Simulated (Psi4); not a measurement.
H3BF3N, triplet, at the geometry of the source list (a higher spin typed on purpose: for a closed-shell molecule this is an excited state). Base run: CCSD(T)/STO-3G (Psi4).

The Psi4 input:
```
memory 2 GB

molecule {
0 3
B    -0.10450000    0.52980000    0.66980000
F     1.15300000    0.88640000    1.00610000
F    -0.73210000   -0.22820000    1.59350000
F    -0.85430000    1.53830000    0.17730000
N     0.10540000   -0.53430000   -0.67550000
H    -0.51130000   -0.22850000   -1.42320000
H    -0.13300000   -1.47620000   -0.37730000
H     1.07680000   -0.48730000   -0.97070000
}

set {
  basis sto-3g
  reference uhf
}

energy('ccsd(t)')
print_variables()
```

The base run was repeated with changes; each row names its change, and settings that it needs were set with it.

```csv
change,ΔE vs base (mEh),MP2 correlation (Eh),CC correlation without the perturbative part (Eh),basis functions,outcome
base,0.000,-0.14852,-0.18929,28,converged
method = lccd,15.570,-0.14852,-,28,converged
scf_type = pk; mp2_type = conv,0.000,-0.14852,-0.18929,28,converged
puream = off,0.000,-0.14852,-0.18929,28,converged
cc_type = df,-,-,-,-,input refused
method = mp2,51.592,-0.14853,-,28,converged
method = ccsd,11.269,-0.14852,-0.18929,28,converged
freeze_core = on,0.830,-0.14767,-0.18849,28,converged
method = mp3,30.901,-0.14853,-,28,converged
method = cisd,-,-,-,-,input refused
```

Open shells are given as the SCF converged; they aren't shown to be the lowest states, and a large step between rows can be another state.

- cc_type = df: ended with `psi4.driver.p4util.exceptions.MissingMethodError: Method=ccsd(t) is not available for any derivative level under conditions CC_TYPE=DF, REFERENCE=UHF, FREEZE_CORE=FALSE, QC_MODULE=(auto). See https://psicode.org/psi4manual/master/introduction.html#ss-ccsd-prt-`
- method = cisd: ended with `psi4.driver.p4util.exceptions.MissingMethodError: Method=cisd is not available for any derivative level under conditions CI_TYPE=CONV, REFERENCE=UHF, FREEZE_CORE=FALSE, QC_MODULE=(auto). See https://psicode.org/psi4manual/master/introduction.html#ss-cisd. Or d`
